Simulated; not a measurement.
`O=C1OC1[SiH3]` + H₂ → `O=C1CO1` + SiH₄ at 500 K and 1 bar (hydrogenolysis of a C–Si bond).

Calculated with an electronic-structure code (gas phase, PBE0-D4/def2-TZVP geometries, no zero-point term in ΔE). CCSD(T)/CBS adds triple-zeta CCSD(T) − MP2 to the extrapolated MP2 energy (def2 sets, frozen cores). This one scheme is used for every species.

| species | CCSD(T)/CBS energy (Eh) | H − E (kJ/mol) | S (J/(mol·K)) |
| --- | --- | --- | --- |
| `O=C1OC1[SiH3]` | -517.86788 | 181.1 | 376.6 |
| H₂ | -1.17544 | 41.0 | 145.5 |
| `O=C1CO1` | -227.58978 | 127.1 | 296.3 |
| SiH₄ | -291.46306 | 102.4 | 230.9 |

H − E and S are ideal-gas, rigid-rotor, harmonic terms from PBE0-D4/def2-TZVP, for one conformer and one mirror image of each species. For small species the MP2-based limit differs from directly extrapolated CCSD(T) by up to some mEh (0.8 for H₂); such offsets cancel only in part. 1 Eh = 2625.50 kJ/mol, R = 8.31446 J/(mol·K).

**Question.** By hand: ΔE, ΔH, ΔS and ΔG.

**Answer.** ΔE = (-227.58978) + (-291.46306) − (-517.86788) − (-1.17544) = -0.00952 Eh = -25.0 kJ/mol. Δ(H − E) = 127.1 + 102.4 − 181.1 − 41.0 = 7.4, so ΔH = -17.6 kJ/mol. ΔS = 296.3 + 230.9 − 376.6 − 145.5 = 5.1 J/(mol·K). ΔG = -17.6 − 500 × (5.1)/1000 = -20.2 kJ/mol.

**Question.** By hand: the equilibrium constant, and the temperature at which ΔG would vanish if ΔH and ΔS stayed fixed.

**Answer.** log₁₀ K = −ΔG/(RT ln 10) = 2.1. ΔH and −TΔS have one sign here, so there is no such temperature.

The number of gas molecules stays the same, so ΔS is small and ΔH decides. A doubt of 5 kJ/mol in ΔE shifts log₁₀ K by 0.5 here. Other conformers and mirror images would add mixing entropy, several J/(mol·K) or more a flexible species. These are equilibria of isolated gas molecules and say nothing of rates. Largest T1 diagnostic: 0.017 (customary marks: 0.02 for closed shells, 0.045 for open ones).

ΔS is within the doubt of such terms, so its sign, and with it that verdict, could turn.

Wall times of runs on species here (2 to 9 atoms): PBE0-D4/def2-TZVP relaxation (4 runs), 0.15 to 41 s each; PBE0-D4/def2-TZVP vibrational analysis (4 runs), 0.15 s to 3 min each. They ran on 2 threads of Arm Neoverse V1 or Intel Xeon at 2.6 GHz (where recorded). Some hosts were shared, and the program was a development build.
